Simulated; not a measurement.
Reactions of C₂H₈BFSi (`CB[SiH](C)F`).

Calculated with an electronic-structure code (gas phase, PBE0-D4/def2-TZVP geometries, no zero-point term in ΔE). CBS: MP2 limit from def2 TZ/QZ plus the TZ coupled-cluster correction, frozen cores. This one scheme is used for every species, atoms too. DFT in def2-TZVPP. B3LYP here is the variant with VWN-RPA as its local correlation; programs differ in this. No spin–orbit coupling; open shells (•) take unrestricted orbitals. Spin–orbit coupling would lower the free atoms: a little for B, C, F, Si. Elements past krypton have def2 core potentials. Bonds to I, Sn are less sure, by a few kJ/mol each and by 10 to 20 or more in all where they break to atoms, as the def2 sets lack core-valence functions. One conformer a species, not always the lowest.

```tsv
reaction	PBE0-D4 (kcal/mol)	ωB97M-V (kcal/mol)	MP2/CBS(def2) (kcal/mol)	B3LYP-D4 (kcal/mol)	CCSD(T)/CBS(def2) (kcal/mol)
`CB[SiH](C)F` + `[SnH4]` → `C[SiH](F)[SnH3]` + `BC`	-9.3	-9.5	-12.3	-9.6	-10.6
`CB[SiH](C)F` + `BBO` → `BBO[SiH](C)F` + `BC`	-28.8	-32.7	-34.1	-32.0	-32.5
`CB[SiH](C)F` → `CBF` + `C[SiH]`	48.3	44.0	50.1	44.5	46.5
`CB[SiH](C)F` + `O[SiH](O)F` → `CBO[SiH](O)F` + `C[SiH2]F`	-37.7	-40.5	-40.8	-40.3	-39.8
`CB[SiH](C)F` → B• + 2 C• + F• + 8 H• + Si•	1158.3	1160.8	1168.4	1159.1	1156.7
`CB[SiH](C)F` + `BS` → `BSBC` + `C[SiH2]F`	-22.1	-23.2	-26.2	-22.4	-23.6
`CB[SiH](C)F` + `FC([SiH3])[SiH2][SiH3]` → `C[SiH](F)B[SiH3]` + `CC(F)[SiH2][SiH3]`	7.0	8.7	9.0	8.1	7.4
`CB[SiH](C)F` + `C=CI` → `C=C(I)BC` + `C[SiH2]F`	-14.0	-15.5	-18.0	-15.1	-15.7
`CB[SiH](C)F` + H₂S → `C[SiH](F)BS` + CH₄	-26.4	-25.3	-27.1	-26.2	-26.0
`CB[SiH](C)F` + CH₃NH₂ → `CN[SiH](C)F` + `BC`	-21.3	-24.6	-25.7	-23.6	-23.7
```

Largest T1 diagnostic: 0.015, for `BS`.

Wall-clock times of runs on species here (3 to 14 atoms): PBE0-D4/def2-TZVPP single point (23 runs), 0.25 to 4.1 s each on 2 to 4 threads, plus one NVIDIA H100 GPU for one of the runs; PBE0-D4/def2-TZVP vibrational analysis (17 runs), 1.7 s to 3.7 min each on 2 to 4 threads. They ran on various AMD EPYC, Arm Neoverse and Intel Xeon processors (where recorded). Some hosts and some GPUs were shared with other jobs. The program was a development build.
